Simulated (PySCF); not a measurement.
# Finite-field polarisability of Zr⁺ (zirconium, charge +1)

[Kr] 4d2 5s1, high-spin 4F determinant. Computed with PySCF 2.14 in def2-QZVPPD with the def2 core potential (28 electrons) (7s5p4d3f2g, 81 functions), with scalar relativity through the core potential. Frozen: 4s2 4p6. Energy changes in a uniform field (μhartree):

```csv
axis,F (au),HF,MP2,CCSD,CCSD(T)
x,0.0016,-98.834,-93.256,-93.345,-93.304
x,0.0032,-395.492,-373.276,-373.692,-373.541
y,0.0016,-98.834,-93.256,-93.345,-93.304
y,0.0032,-395.492,-373.276,-373.692,-373.541
z,0.0016,-98.800,-93.220,-93.302,-93.260
z,0.0032,-394.949,-372.706,-373.017,-372.849
```

**Question.** Derive α along x at CCSD(T) from the two fields.

**Answer.** With ΔE = −αF²/2 − γF⁴/24, α = −(16 ΔE(F) − ΔE(2F))/(6F²) = 72.87 bohr³.

**Question.** And the mean polarisability at each level?

**Answer.** HF 77.20, MP2 72.84, CCSD 72.91, CCSD(T) 72.87 bohr³.
